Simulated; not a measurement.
Relaxation of C₃H₇SbTe (12 atoms, charge 0, multiplicity 1), to a largest force component of 0.015 eV/Å in at most 40 steps.

Level of theory: RKS LDA/def2-SVP.

```xyz
12
Properties=species:S:1:pos:R:3
C -1.688 0.960 0.325
Sb 0.319 1.658 0.167
C -0.405 3.628 -0.283
C -0.603 4.335 1.056
Te 0.119 2.966 2.583
H -2.052 1.037 1.375
H -2.355 1.692 -0.270
H -1.800 -0.009 -0.090
H 0.429 4.189 -0.874
H -1.297 3.613 -0.955
H -0.190 5.285 1.120
H -1.744 4.410 1.197
```

Where does it end, and by what steps?

It converged. The force dipped under the threshold on the way, but the program's further checks kept it going. After 20 steps the energy has fallen by 0.516 eV; H6 moved furthest, 0.93 Å.

```json
{"step": "0", "energy less start (eV)": "0.0000", "largest force component (eV/Å)": "3.324", "accepted": "yes"}
{"step": "1", "energy less start (eV)": "-0.3425", "largest force component (eV/Å)": "1.076", "accepted": "yes"}
{"step": "2", "energy less start (eV)": "-0.4215", "largest force component (eV/Å)": "0.188", "accepted": "yes"}
{"step": "3", "energy less start (eV)": "-0.4481", "largest force component (eV/Å)": "0.181", "accepted": "yes"}
{"step": "4", "energy less start (eV)": "-0.4577", "largest force component (eV/Å)": "0.392", "accepted": "yes"}
{"step": "5", "energy less start (eV)": "-0.4691", "largest force component (eV/Å)": "0.264", "accepted": "yes"}
{"step": "6", "energy less start (eV)": "-0.4766", "largest force component (eV/Å)": "0.106", "accepted": "yes"}
{"step": "7", "energy less start (eV)": "-0.4790", "largest force component (eV/Å)": "0.087", "accepted": "yes"}
{"step": "8", "energy less start (eV)": "-0.4813", "largest force component (eV/Å)": "0.200", "accepted": "yes"}
{"step": "9", "energy less start (eV)": "-0.4833", "largest force component (eV/Å)": "0.305", "accepted": "yes"}
{"step": "10", "energy less start (eV)": "-0.4881", "largest force component (eV/Å)": "0.356", "accepted": "yes"}
{"step": "11", "energy less start (eV)": "-0.4968", "largest force component (eV/Å)": "0.284", "accepted": "yes"}
{"step": "12", "energy less start (eV)": "-0.5000", "largest force component (eV/Å)": "0.401", "accepted": "yes"}
{"step": "13", "energy less start (eV)": "-0.4937", "largest force component (eV/Å)": "0.365", "accepted": "no"}
{"step": "14", "energy less start (eV)": "-0.5112", "largest force component (eV/Å)": "0.105", "accepted": "yes"}
{"step": "15", "energy less start (eV)": "-0.5147", "largest force component (eV/Å)": "0.023", "accepted": "yes"}
{"step": "16", "energy less start (eV)": "-0.5158", "largest force component (eV/Å)": "0.014", "accepted": "yes"}
{"step": "17", "energy less start (eV)": "-0.5154", "largest force component (eV/Å)": "0.111", "accepted": "no"}
{"step": "18", "energy less start (eV)": "-0.5162", "largest force component (eV/Å)": "0.020", "accepted": "yes"}
{"step": "19", "energy less start (eV)": "-0.5161", "largest force component (eV/Å)": "0.028", "accepted": "no"}
{"step": "20", "energy less start (eV)": "-0.5163", "largest force component (eV/Å)": "0.007", "accepted": "yes"}
```

```xyz
12
Properties=species:S:1:pos:R:3
C -1.827 1.050 0.275
Sb 0.217 1.657 -0.119
C -0.313 3.784 -0.308
C -0.678 4.166 1.106
Te 0.608 2.889 2.356
H -2.330 1.801 0.919
H -2.371 0.950 -0.689
H -1.824 0.071 0.793
H 0.617 4.290 -0.644
H -1.115 3.978 -1.055
H -0.528 5.237 1.361
H -1.723 3.889 1.357
```

Whether the end is a true minimum wasn't checked by a vibrational analysis.

Time of the run: 28 s on 2 threads of AMD EPYC 9R14 (Zen 4), with other jobs on the host, peak memory 0.2 GiB.
